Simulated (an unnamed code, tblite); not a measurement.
Removing and adding an electron: Nb(C5H4Me)2H2 (C12H16Nb). The state is a doublet with charge 0. Geometry: PBE-D4/def2-SVP. The unnamed code, gas phase; energy differences of separate SCF runs; the oxidised species is a singlet (the triplet lies 2.02 eV higher at PBE0-D4/def2-TZVP); the reduced species is a singlet (the triplet lies 1.72 eV higher at PBE0-D4/def2-TZVP).

```xyz
29

Nb   -0.0109    0.1210    0.0755
C     2.2797   -0.5277    0.5670
C     2.8295   -1.9205    0.6668
C     2.2940    0.3042   -0.6025
C     1.8218    1.6076   -0.2494
C     1.5026    1.5885    1.1475
C     1.7803    0.2736    1.6482
H     2.3385   -2.4918    1.4771
H     3.9199   -1.8897    0.8812
H     2.6830   -2.4778   -0.2776
H     2.6363   -0.0078   -1.5954
H     1.7293    2.4653   -0.9268
H     1.1297    2.4358    1.7354
H     1.6616   -0.0646    2.6854
C    -2.2371    0.0269   -0.8924
C    -2.6176   -0.5050   -2.2429
C    -2.2566   -0.7085    0.3398
C    -1.9777    0.1887    1.4186
C    -1.7724    1.4909    0.8566
C    -1.9294    1.3902   -0.5654
H    -2.1435    0.0778   -3.0551
H    -3.7195   -0.4517   -2.3809
H    -2.3100   -1.5615   -2.3589
H    -2.4756   -1.7779    0.4330
H    -1.9356   -0.0742    2.4826
H    -1.5534    2.4074    1.4174
H    -1.8552    2.2136   -1.2869
H     0.1287   -0.4913   -1.5750
H     0.0594   -1.6414    0.1771
```

In the def2 sets Nb takes a core potential; there is no spin–orbit coupling. The xTB rows come from tblite. Single mean-field runs in def2-TZVP are fitted with def2-universal-jkfit. No other spin state of charge 0 was run.

Question: Estimate orbital energies and vertical ionisation energies and electron affinities at: GFN1-xTB; GFN2-xTB; PBE-D4/def2-TZVP; PBE0-D4/def2-TZVP; ωB97X-V/def2-TZVP.

Answer: 
| level | −HOMO (eV) | vertical IE (eV) | −LUMO (eV) | vertical EA (eV) | HOMO–LUMO gap (eV) | IE − EA (eV) | remarks |
| --- | --- | --- | --- | --- | --- | --- | --- |
| GFN1-xTB | – | 11.77 | – | 7.06 | – | 4.71 | – |
| GFN2-xTB | – | 10.56 | – | 5.10 | – | 5.46 | – |
| PBE-D4/def2-TZVP | 3.78 | 6.29 | 2.70 | 0.61 | 1.08 | 5.67 | HOMO above zero (-1 singlet) |
| PBE0-D4/def2-TZVP | 4.87 | 6.30 | 1.62 | 0.43 | 3.26 | 5.87 | HOMO above zero (-1 singlet) |
| ωB97X-V/def2-TZVP | 7.07 | 6.18 | -0.39 | 0.32 | 7.46 | 5.86 | – |

Relaxing the reduced species (PBE-D4/def2-SVP) changes its energy by -0.14 eV at PBE-D4/def2-TZVP, so the adiabatic electron affinity to this nearest minimum is 0.76 eV. At PBE0-D4/def2-TZVP it is 0.55 eV. The highest occupied level of the relaxed charge -1 singlet lies above zero (up to 1.28 eV). By energy differences its removal costs 0.76 eV (each at its own geometry, to the charge 0 doublet, at PBE-D4/def2-TZVP), and other spins of that charge weren't run; self-interaction error and the lack of diffuse functions both raise the level.     A HOMO above zero means that the electron is unbound at that level or that self-interaction error raises the level; the energy of removing that electron tells which. HOMO and LUMO are the levels of the spin that leaves or enters (xTB has no such levels and no spin-polarisation term). Other spin states of the ions may lie lower, which would lower the ionisation energy or raise the affinity. Raw xTB energy differences between charge states are shifted by several eV; the methods need an empirical correction for them. Sets without diffuse functions give affinities that are too small.

Wall times with 29 atoms in the input: PBE-D4/def2-TZVP single point in the unnamed code (4 runs), 2.5 to 7.5 s each on one NVIDIA H100 GPU, with 2 threads; PBE0-D4/def2-TZVP single point in the unnamed code (3 runs), 3.5 to 11 s each on one NVIDIA H100 GPU, with 2 threads; wB97X-V/def2-TZVP single point in the unnamed code (3 runs), 7 to 19 s each on one NVIDIA H100 GPU, with 2 threads. They ran on 2 threads of AMD EPYC 7R13, plus one NVIDIA H100 GPU. The times give a sense of scale, and aren't a controlled comparison. The hosts and some GPUs were shared, and the unnamed code was a development build.
